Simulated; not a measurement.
Reactions of CH6FNSi (`NC(F)[SiH3]`).

Calculated with an electronic-structure code (gas phase, PBE0-D4/def2-TZVP geometries, no zero-point term in ΔE). CBS: MP2 limit from def2 TZ/QZ plus the TZ coupled-cluster correction, frozen cores. This one scheme is used for every species. DFT in def2-TZVPP. B3LYP here is the variant with VWN-RPA as its local correlation; programs differ in this. For Ge outer-core shells are correlated without core-valence functions, which leaves a few kJ/mol of doubt a bond. Scalar relativity is left out up to krypton. One conformer a species, not always the lowest.

```json
{"reaction": "`NC(F)[SiH3]` + `OCF` → `NC(F)OCF` + SiH₄", "CCSD(T)/CBS(def2) (eV)": "?"}
{"reaction": "`NC(F)[SiH3]` + `[OH][GeH]([F])[F]` → `[F][GeH]([F])[O][SiH3]` + `NCF`", "CCSD(T)/CBS(def2) (eV)": "-1.29"}
{"reaction": "`NC(F)[SiH3]` + `OB(O)O[SiH3]` → `OB(O[SiH3])O[SiH3]` + `NCF`", "CCSD(T)/CBS(def2) (eV)": "-1.07"}
{"reaction": "`NC(F)[SiH3]` + `C[SiH2]O` → `C[SiH2]O[SiH3]` + `NCF`", "CCSD(T)/CBS(def2) (eV)": "-1.38"}
{"reaction": "`NC(F)[SiH3]` + `C[Si]Cl` → `NC(F)[SiH2]Cl` + `C[SiH]`", "CCSD(T)/CBS(def2) (eV)": "0.50"}
```

Problem. Fill in the missing values. (Best estimate.)

Solution. The calculation gave: `NC(F)[SiH3]` + `OCF` → `NC(F)OCF` + SiH₄: +0.06 eV.

Largest T1 diagnostic: 0.012, for `C[SiH]`.

Wall times of runs on species here: PBE0-D4/def2-TZVP vibrational analysis (11 runs), 9 s to 6.1 min each. They ran on 2 to 4 threads of various AMD EPYC, Arm Neoverse and Intel Xeon processors (where recorded). Some shared hosts; development build.
